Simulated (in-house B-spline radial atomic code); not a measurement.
Successive ionisation energies of protactinium; each step leads to the configuration of the next row (after the last: [Kr] 4d10 4f7). Dirac energy differences include first-order Breit, QED and recoil terms. NIST's values go from ground level to ground level; the uncertainty of those that are theory runs from under 0.1 % in few-electron ions to several per cent in heavy many-electron ones. Computed with a radial B-spline atomic code at the basis-set limit: Dirac-Hartree-Fock, average of the configuration, finite nuclei.

```csv
ion,configuration,ionisation energy (eV),tabulated value (eV),tabulated kind,computed minus tabulated (eV),highest orbital,largest mean radius (bohr)
Pa22+,[Xe] 4f14 5d1,539.8,546,tabulated theory,-6.2,5d5/2,0.79352
Pa23+,[Xe] 4f14,694.1,690,tabulated theory,4.1,5p3/2,0.72558
Pa24+,[Kr] 4d10 4f14 5s2 5p5,726.1,720,tabulated theory,6.1,5p3/2,0.71957
Pa25+,[Kr] 4d10 4f14 5s2 5p4,?,?,tabulated theory,?,?,?
Pa26+,[Kr] 4d10 4f14 5s2 5p3,791.0,790,tabulated theory,1.0,5p3/2,0.7089
Pa27+,[Kr] 4d10 4f14 5s2 5p2,823.9,880,tabulated theory,-56.1,5p3/2,0.70376
Pa28+,[Kr] 4d10 4f14 5s2 5p1,857.2,920,tabulated theory,-62.8,5p3/2,0.69872
Pa29+,[Kr] 4d10 4f14 5s2,995.1,1020,tabulated theory,-24.9,5s1/2,0.62961
Pa30+,[Kr] 4d10 4f14 5s1,?,?,tabulated theory,?,?,?
Pa31+,[Kr] 4d10 4f14,1225.5,1150,tabulated theory,75.5,4f7/2,0.35898
Pa32+,[Kr] 4d10 4f13,?,?,tabulated theory,?,?,?
Pa33+,[Kr] 4d10 4f12,1351.0,1300,tabulated theory,51.0,4f7/2,0.35431
Pa34+,[Kr] 4d10 4f11,1415.4,1370,tabulated theory,45.4,4f7/2,0.35198
Pa35+,[Kr] 4d10 4f10,1480.8,1450,tabulated theory,30.8,4f7/2,0.34967
Pa36+,[Kr] 4d10 4f9,1547.3,1520,tabulated theory,27.3,4f7/2,0.34737
Pa37+,[Kr] 4d10 4f8,1614.9,1600,tabulated theory,14.9,4f7/2,0.34508
```

Question: Fill in the row of Pa25+.

Answer: ionisation energy (eV): 758.3; tabulated value (eV): 760; computed minus tabulated (eV): -1.7; highest orbital: 5p3/2; largest mean radius (bohr): 0.71417.

Question: Fill in the row of Pa30+.

Answer: ionisation energy (eV): 1033.0; tabulated value (eV): 1060; computed minus tabulated (eV): -27.0; highest orbital: 5s1/2; largest mean radius (bohr): 0.62543.

Question: Fill in the row of Pa32+.

Answer: ionisation energy (eV): 1287.7; tabulated value (eV): 1220; computed minus tabulated (eV): 67.7; highest orbital: 4f7/2; largest mean radius (bohr): 0.35664.

Where a p, d or f electron is removed, the computed value is a mean over both j, so it misses the tabulated one by a part of the spin-orbit splitting; averaging over terms and missing correlation add to the gap, relatively most at low charge.

Time and hardware: 17 timed runs behind this needed 0.52 to 1.7 s of wall time each (median 0.96 s), on one thread (processor not recorded).
